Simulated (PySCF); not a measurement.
Job file and geometry (Å, from GFN2-xTB) of an NMR shielding run on SMILES C#C[Si@H](F)C#CC, C5H5FSi, GIAO PBE0/pcSseg-1 NMR shielding, non-relativistic, gas phase in PySCF; density fitting, a coarse starting grid and PySCF grid level 2 are the driver's defaults:

```
$ OMP_NUM_THREADS=1 python probes_run.py task.json out

{"job": {"kind": "nmr", "xc": "PBE0", "basis": "pcSseg-1"}, "charge": 0, "multiplicity": 1}
C      3.013881     0.809668     1.680294
C      2.428063     0.399174     0.714995
Si     1.533290    -0.250862    -0.765972
F      1.938003     0.689343    -2.015803
C     -0.278727    -0.083751    -0.494860
C     -1.465713     0.011134    -0.310254
C     -2.888612     0.128762    -0.095156
H      3.527670     1.176012     2.522258
H      1.958481    -1.592252    -1.142318
H     -3.085157     0.445256     0.929095
H     -3.371441    -0.833155    -0.267717
H     -3.308539     0.864704    -0.780589
```

Q: Write the output of this run.

A: 
```
coarse grid: 11240 points
cycle   1  E = -582.1848906442  dE =  7.732e-01  |g| = 6.820e-01  |ddm| = 3.635e+00
cycle   2  E = -582.1381363120  dE =  4.675e-02  |g| = 8.985e-01  |ddm| = 1.354e+00
cycle   3  E = -582.2760372729  dE = -1.379e-01  |g| = 1.313e-01  |ddm| = 7.607e-01
cycle   4  E = -582.2790504957  dE = -3.013e-03  |g| = 5.369e-02  |ddm| = 1.368e-01
cycle   5  E = -582.2795939627  dE = -5.435e-04  |g| = 3.035e-02  |ddm| = 5.328e-02
cycle   6  E = -582.2798067616  dE = -2.128e-04  |g| = 2.097e-03  |ddm| = 2.356e-02
cycle   7  E = -582.2798075099  dE = -7.483e-07  |g| = 1.256e-03  |ddm| = 3.170e-03
final grid: 106432 points
cycle   8  E = -582.3290752477  dE = -2.557e-05  |g| = 5.677e-03  |ddm| = 3.722e-02
cycle   9  E = -582.3290677958  dE =  7.452e-06  |g| = 7.860e-03  |ddm| = 1.157e-02
cycle  10  E = -582.3290826640  dE = -1.487e-05  |g| = 2.232e-03  |ddm| = 6.364e-03
cycle  11  E = -582.3290839057  dE = -1.242e-06  |g| = 1.661e-04  |ddm| = 1.735e-03
cycle  12  E = -582.3290839095  dE = -3.852e-09  |g| = 8.952e-05  |ddm| = 1.765e-04
cycle  13  E = -582.3290839107  dE = -1.146e-09  |g| = 4.816e-05  |ddm| = 8.559e-05
cycle  14  E = -582.3290839112  dE = -5.908e-10  |g| = 9.210e-06  |ddm| = 4.102e-05
converged SCF energy = -582.3290839112

GIAO shielding tensors (ppm)
atom      isotropic    diamagn.    paramagn.     s11        s22        s33       span
  0 C       85.334     260.103    -174.769      2.017      5.590    248.395    246.378
  1 C       99.123     260.194    -161.070      0.204      7.915    289.252    289.048
  2 Si     400.281     879.003    -478.722    366.914    390.343    443.585     76.670
  3 F      354.678     466.692    -112.014    324.018    367.765    372.251     48.233
  4 C      103.456     259.254    -155.798     14.677     25.547    270.146    255.469
  5 C       73.751     272.414    -198.664    -22.290    -19.019    262.562    284.852
  6 C      181.113     251.425     -70.312    172.488    172.921    197.930     25.441
  7 H       29.761      32.925      -3.164     24.778     24.986     39.520     14.742
  8 H       26.688      28.126      -1.437     23.898     24.234     31.933      8.035
  9 H       29.591      29.271       0.320     24.579     28.023     36.171     11.592
 10 H       29.623      27.386       2.237     24.679     27.795     36.395     11.716
 11 H       29.552      27.263       2.289     24.641     27.751     36.265     11.624
```

Q: Turn these shieldings into chemical shifts. δ = σ(ref) − σ, references computed at the same level: 13C (σref 186.93) and 29Si (σref 349.16) and 1H (σref 31.72) vs TMS; 19F (σref 170.95) vs CFCl3.

A: Averaging equivalent atoms: C 5: 113.2; C 0: 101.6; C 1: 87.8; C 4: 83.5; C 6: 5.8; Si 2: -51.1; F 3: -183.7; H 8: 5.03; H 9/10/11: 2.13; H 7: 1.96 ppm. Unscaled 19F shifts against computed CFCl3 carry errors that often reach 10 to 50 ppm.

Size and cost of the density-fitted run: 151 basis functions, 38 s wall time on 1 thread of an Arm Neoverse N1, shared host; peak memory 0.7 GiB.
